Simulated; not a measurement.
# Redistribution: C3H6FI + CH2BrI → C3H6I2 + CH2BrF

Species: C3H6FI `CC(I)CF`, singlet; CH2BrI (bromoiodomethane) `BrCI`, singlet; C3H6I2 (1,2-diiodopropane) `CC(I)CI`, singlet; CH2BrF (bromofluoromethane) `FCBr`, singlet. The partners trade F for I; both sit on C, so the bond types are kept.

Shapes, held fixed at every level: PBE0-D4/def2-TZVP. Flexible molecules stand in one conformer, not always the lowest. Programs: an electronic-structure code. Electronic energies: no zero-point or thermal term.

```
              level                    kind  ΔE (kJ/mol)  less CCSD(T)/def2-TZVPP
      HF/def2-TZVPP            Hartree–Fock        -12.5                     +6.2
  PBE-D4/def2-TZVPP                     GGA        -22.6                     -3.9
B3LYP-D4/def2-TZVPP           global hybrid        -20.1                     -1.4
 PBE0-D4/def2-TZVPP           global hybrid        -20.7                     -2.0
 wB97M-V/def2-TZVPP  range-separated hybrid        -16.3                     +2.4
  B2PLYP/def2-TZVPP           double hybrid        -18.0                     +0.7
 CCSD(T)/def2-TZVPP   coupled cluster or CI        -18.7                      0.0
```

The highest level, CCSD(T)/def2-TZVPP, gives ΔE = -18.7 kJ/mol; the levels span -22.6 to -12.5. The column of differences is taken from that level and isn't an error. No measured value is set beside it here. For atoms past krypton def2 sets carry core potentials with scalar relativity. Relativity is left out for Br unless named. Correlated rows may include outer-core shells of Br, I, which these sets cover unevenly.

Timing: 27 timed runs behind this (inputs of 5 to 11 atoms) needed 0.8 s to 5.7 min of wall time each (median 4.9 s), on 2 to 4 threads of AMD EPYC 7R13 or Arm Neoverse V2 (where recorded), plus one NVIDIA H100 GPU for 7 of the runs. Some hosts and some GPUs were shared with other jobs. The program was a development build.
